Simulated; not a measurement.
`FCOB[SiH3]` → `FBOC[SiH3]`  (isomerisation)

Isolated molecules relaxed with PBE0-D4/def2-TZVP; ΔE leaves out vibrations. CBS: MP2 limit from def2 TZ/QZ plus the TZ coupled-cluster correction, frozen cores. DFT in def2-TZVPP. B3LYP here is the variant with VWN-RPA as its local correlation; programs differ in this. One conformer a species, not always the lowest.

| level | ΔE (kcal/mol) |
| --- | --- |
| PBE0-D4 | -48.7 |
| B3LYP-D4 | -50.6 |
| ωB97M-V | -51.1 |
| B2PLYP | -51.7 |
| PBE | -47.6 |
| MP2/def2-TZVPP | -53.5 |
| CCSD(T)/def2-TZVPP | -50.6 |
| HF/CBS(def2) | -52.2 |

Problem. What does CCSD(T)/CBS give? (An estimate is asked.)

Solution. The calculation gave: -51.3 kcal/mol. The listed levels differ from it by 2.6, 0.7, 0.2, -0.4, 3.7, -2.2, 0.7, -0.9 kcal/mol.

Largest T1 diagnostic among the species: 0.014.

From PBE to PBE0 (25 % exact exchange), in def2-TZVPP and without D4, ΔE moves by −1.2 kcal/mol.

CCSD(T)/CBS has its own doubt, a few kJ/mol and more with outer-core shells, so smaller differences from it don't rank the levels.

Wall-clock times of runs on species here (11 atoms): PBE0-D4/def2-TZVPP single point (2 runs), 1.9 to 3 s each; PBE0-D4/def2-TZVP vibrational analysis, 2.7 min. They ran on 4 threads of Arm Neoverse V1 or virtual AMD Turin. The hosts were shared, so the times are rough. The program was a development build.
